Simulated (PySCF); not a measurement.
Species: thionyl aniline, C₆H₅NOS.
Cartesian coordinates in Å at the PBE0-D3(BJ)/def2-SVP level; atoms count from 1:
```xyz
14
C6H5NOS angstrom
O      3.486   -1.438    0.185
S      3.594    0.028   -0.010
N      2.320    0.864   -0.187
C      0.983    0.502   -0.202
C      0.058    1.548   -0.377
C     -1.304    1.283   -0.407
C     -1.763   -0.028   -0.264
C     -0.852   -1.072   -0.091
C      0.515   -0.821   -0.057
H      0.445    2.563   -0.486
H     -2.015    2.101   -0.542
H     -2.835   -0.238   -0.289
H     -1.211   -2.097    0.021
H      1.233   -1.630    0.079
```

Computed with PySCF at B3LYP/def2-SVPD, non-relativistic, on one gas-phase PBE0-D3(BJ)/def2-SVP geometry that isn't relaxed in the solvent. The solvent is an IEF-PCM continuum (Bondi radii, 1.10 Å for H, scaled by 1.2), and excitations are vertical TDDFT with non-equilibrium linear response and a frozen core. The model holds no explicit solvent molecules, cavitation or dispersion.

Gas-phase singlets (H = HOMO, L = LUMO):

| state | E (eV) | λ (nm) | f | leading configurations |
| --- | --- | --- | --- | --- |
| S1 | 3.586 | 346 | 0.000 | H-2→L 98% |
| S2 | 3.773 | 329 | 0.014 | H-1→L 94% |
| S3 | 3.857 | 321 | 0.391 | H→L 95% |
| S4 | 4.337 | 286 | 0.004 | H-3→L 98% |
| S5 | 5.463 | 227 | 0.035 | H→L+1 80%, H-1→L+2 16% |

Q: Give the list for chloroform (ε = 4.711), n² = 2.09.

A: 
| state | E (eV) | λ (nm) | f | leading configurations | change by rank (eV) |
| --- | --- | --- | --- | --- | --- |
| S1 | 3.656 | 339 | 0.124 | H-2→L 69%, H→L 25% | +0.070 |
| S2 | 3.664 | 338 | 0.135 | H-1→L 47%, H→L 27% | -0.109 |
| S3 | 3.679 | 337 | 0.263 | H→L 46%, H-1→L 46% | -0.178 |
| S4 | 4.382 | 283 | 0.005 | H-3→L 98% | +0.045 |
| S5 | 5.479 | 226 | 0.049 | H→L+1 81%, H-1→L+2 16% | +0.016 |

Q: What are the lowest 5 singlets in dimethylsulfoxide (ε = 46.83)?

A: 
```
state  E (eV)  λ (nm)      f  leading configurations  change by rank (eV)
   S1   3.635     341  0.096      H-1→L 79%, H→L 19%               +0.049
   S2   3.654     339  0.419      H→L 77%, H-1→L 18%               -0.119
   S3   3.690     336  0.012               H-2→L 96%               -0.167
   S4   4.404     282  0.005               H-3→L 98%               +0.067
   S5   5.492     226  0.047  H→L+1 81%, H-1→L+2 16%               +0.029
```

Q: The ground-state energy changes by -0.197 eV from gas to dimethylsulfoxide. By how much does the total energy of gas-phase S3 change?

A: E(S3) = E(S0) + excitation energy, so it changes by -0.197 − 0.203 = -0.400 eV: it is lowered more than the ground state, which is what a red shift means. This is the vertical state, with the slow part of the continuum still set for S0.

Q: How do the frontier levels move from gas to dimethylsulfoxide?

A: 
| orbital | gas (eV) | solvent (eV) | change (eV) | Löwdin shares, gas | Löwdin shares, solvent |
| --- | --- | --- | --- | --- | --- |
| LUMO+2 | -0.27 | -0.15 | +0.12 | C4 19 %, C7 18 %, C6 12 %, N3 12 % | C4 20 %, C7 18 %, C6 12 %, N3 11 % |
| LUMO+1 | -0.91 | -0.76 | +0.15 | C8 19 %, C5 19 %, C6 18 %, C9 18 % | C8 20 %, C5 19 %, C6 18 %, C9 18 % |
| LUMO | -3.17 | -3.17 | 0.00 | S2 33 %, N3 21 %, O1 19 %, C7 7 % | S2 33 %, N3 22 %, O1 19 %, C7 7 % |
| HOMO | -7.05 | -6.99 | +0.06 | C7 16 %, C4 15 %, O1 15 %, N3 12 % | C7 17 %, C4 15 %, O1 14 %, S2 11 % |
| HOMO-1 | -7.62 | -7.49 | +0.13 | C9 21 %, C6 21 %, C5 20 %, C8 20 % | C9 21 %, C6 21 %, C5 20 %, C8 19 % |
| HOMO-2 | -8.19 | -8.27 | -0.08 | O1 44 %, N3 27 %, S2 12 %, C4 4 % | O1 42 %, N3 26 %, S2 13 %, C4 5 % |
| HOMO-3 | -8.75 | -8.81 | -0.06 | N3 35 %, O1 25 %, S2 24 %, C4 7 % | N3 34 %, O1 24 %, S2 23 %, C4 7 % |

The HOMO–LUMO gap goes from 3.87 to 3.83 eV.

Run times: 3 timed runs behind this (TDDFT B3LYP/def2-SVPD; inputs of 14 atoms) took 48 s to 4.2 min of wall time each, on one thread (processor not recorded).
